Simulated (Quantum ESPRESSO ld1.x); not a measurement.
The numbers below are computed, except where a source is named.
All-electron atom: Pa71+ in [Ar] 3d2.

Code: ld1.x of Quantum ESPRESSO 7.5. Model: scalar-relativistic Kohn-Sham, LDA (Slater exchange, VWN5 correlation), spin-polarised, spherical densities, point nucleus; open shells are filled with parallel spins first.

Energy parts (hartree):
| part | energy |
|---|---|
| total | -21387.478 |
| kinetic | 25928.449 |
| electron-nucleus | -49295.406 |
| Hartree | 2213.365 |
| exchange-correlation | -233.886 |

Orbitals (lengths in bohr, moments of r in powers of bohr; r(90%) holds 90 % of the orbital's charge):
| orbital | occ. | eigenvalue (hartree) | <r> | r(90%) |
|---|---|---|---|---|
| 1s up | 1 | -4364.72 | 0.01386 | 0.0256 |
| 1s down | 1 | -4364.70 | 0.01386 | 0.0256 |
| 2s up | 1 | -981.091 | 0.05790 | 0.0903 |
| 2s down | 1 | -980.579 | 0.05787 | 0.0902 |
| 2p up | 3 | -853.109 | 0.05370 | 0.0877 |
| 2p down | 3 | -852.667 | 0.05367 | 0.0876 |
| 3s up | 1 | -379.209 | 0.1429 | 0.209 |
| 3s down | 1 | -378.584 | 0.1430 | 0.209 |
| 3p up | 3 | -342.600 | 0.1445 | 0.215 |
| 3p down | 3 | -341.990 | 0.1447 | 0.215 |
| 3d up | 2 | -315.681 | 0.1291 | 0.197 |
| 3d down | 0 | -314.923 | 0.1292 | 0.197 |

The highest occupied level is 3d up at -8590.1 eV. Spin moment in Bohr magnetons: 2.

The calculation behind this needed 0.7 s of wall time on one thread (processor not recorded).
